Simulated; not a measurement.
Reaction (formal exchange of groups at a B–C bond): `CBCCF` + `[CH3][GaH][F]` → `C[BH][Ga]([CH3])[F]` + `CCF`

Calculated with an electronic-structure code (gas phase, PBE0-D4/def2-TZVP geometries, no zero-point term in ΔE). CCSD(T)/CBS adds triple-zeta CCSD(T) − MP2 to the extrapolated MP2 energy (def2 sets, frozen cores). DFT in def2-TZVPP. B3LYP here is the variant with VWN-RPA as its local correlation; programs differ in this. For Ga outer-core shells are correlated without core-valence functions, which leaves a few kJ/mol of doubt a bond. Scalar relativity is left out up to krypton. Each species was taken in one conformer, which may not be the lowest.

`CBCCF`:

Z-matrix (Å, degrees):
```
C
B 1 1.558
H 1 1.094 2 112.3
H 1 1.101 2 105.9 3 -113.6
H 1 1.091 2 116.5 3 127.4
C 2 1.563 1 125.6 3 -142.1
H 2 1.202 1 118.0 3 40.3
C 6 1.503 2 117.7 1 2.0
H 6 1.100 2 107.4 1 -122.6
H 6 1.100 2 107.3 1 126.5
F 8 1.389 6 110.9 2 -179.7
H 8 1.095 6 111.6 2 -60.4
H 8 1.095 6 111.6 2 61.0
```

`[CH3][GaH][F]`:

Z-matrix (Å, degrees):
```
C
Ga 1 1.950
H 1 1.091 2 110.1
H 1 1.093 2 109.4 3 -118.5
H 1 1.091 2 111.7 3 122.0
F 2 1.767 1 114.1 3 28.2
H 2 1.559 1 133.5 3 -152.5
```

`C[BH][Ga]([CH3])[F]`:

Cartesian coordinates in Å:
```
C -1.946 1.178 0.551
B -1.179 0.439 -0.577
Ga 0.858 -0.031 -0.519
C 2.010 -1.493 0.097
F 1.850 1.261 -1.246
H -2.792 1.773 0.199
H -2.399 0.348 1.126
H -1.353 1.756 1.260
H -1.814 0.064 -1.526
H 2.618 -1.850 -0.737
H 1.451 -2.332 0.513
H 2.696 -1.114 0.860
```

`CCF`:

```xyz
8

C    -0.235   -0.719   -0.140
C     0.175    0.690    0.186
F     1.207    1.091   -0.648
H    -1.049   -1.031    0.519
H     0.601   -1.407   -0.005
H    -0.583   -0.792   -1.173
H     0.535    0.776    1.216
H    -0.652    1.393    0.045
```

Task: Is it downhill or uphill in electronic energy at CCSD(T)/CBS, and by how much? (Estimate.)

Result: Computed: Uphill: ΔE = +14.0 kJ/mol.

Task: What do these levels give: r2SCAN-D4, B3LYP-D4, ωB97X-V, ωB97M-V, B2PLYP, PBE, PBE0, MP2/def2-TZVPP, CCSD/def2-TZVPP, MP2/def2-QZVPP, HF/CBS(def2), MP2/CBS(def2)? (Best estimate.)

Result: The calculation gave: r2SCAN-D4 18.3, B3LYP-D4 14.7, ωB97X-V 19.6, ωB97M-V 21.7, B2PLYP 15.8, PBE 11.6, PBE0 15.2, MP2/def2-TZVPP 19.4, CCSD/def2-TZVPP 16.3, MP2/def2-QZVPP 18.7, HF/CBS(def2) 22.1, MP2/CBS(def2) 17.3 kJ/mol.

Largest T1 diagnostic among the species: 0.013.

From PBE to PBE0 (25 % exact exchange), in def2-TZVPP and without D4, ΔE moves by +3.7 kJ/mol.

Wall-clock times of runs on species here (7 to 13 atoms): PBE0-D4/def2-TZVPP single point (4 runs), 1.3 to 4.1 s each; r2SCAN-D4/def2-TZVPP single point (4 runs), 2.5 to 6.5 s each; wB97X-V/def2-TZVPP single point (4 runs), 3.7 to 11 s each; wB97M-V/def2-TZVPP single point (4 runs), 5 to 16 s each; PBE0-D4/def2-TZVP relaxation (4 runs), 9.5 to 92 s each; CCSD(T)/def2-TZVPP single point (4 runs), 9.5 s to 6.2 min each. They ran on 2 to 4 threads of Arm Neoverse V1 or Intel Xeon at 2.8 GHz (where recorded). Some hosts were shared, and the program was a development build.
